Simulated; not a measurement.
Problem. These are the eigenvalues of the occupied orbitals of an atom or ion with whole-number occupations (eV). Method: scalar-relativistic Kohn-Sham, r2SCAN, spin-unpolarised, spherical densities, finite nucleus; meta-GGA in the generalised Kohn-Sham scheme; Fermi nuclear charge, rms radius of each element as measured or else 0.836 A^(1/3) + 0.57 fm; computed with a radial shooting solver on a logarithmic mesh with Libxc functionals.

orbital  eigenvalue
1s        -174333.6
2s        -34928.15
2p        -26915.59
3s        -9302.128
3p        -7146.877
3d        -5730.300
4s        -2628.713
4p        -1928.742
4d        -1386.651
4f        -868.6965
5s        -676.6879
5p        -448.3092
5d        -254.4619
6s        -138.3765
6p         -79.8508
5f         -75.8612
6d         -34.1149
7s         -33.2485

Which element is it, and in what charge state? The configuration may be excited.

Solution. Z = 108, hassium, charge +3: Hs3+ in [Rn] 5f14 6d4 7s1. The list shows which subshells hold electrons but not how many an open one holds; the 1s level, -6406.6 hartree, gives Z - s = 113.2 by -(Z - s)^2/2, which with screening and relativity narrows Z to a few neighbours, and the depths of the outer levels then fix element, charge and occupations together.

The run behind this took 0.2 s of wall time on one thread (processor not recorded).
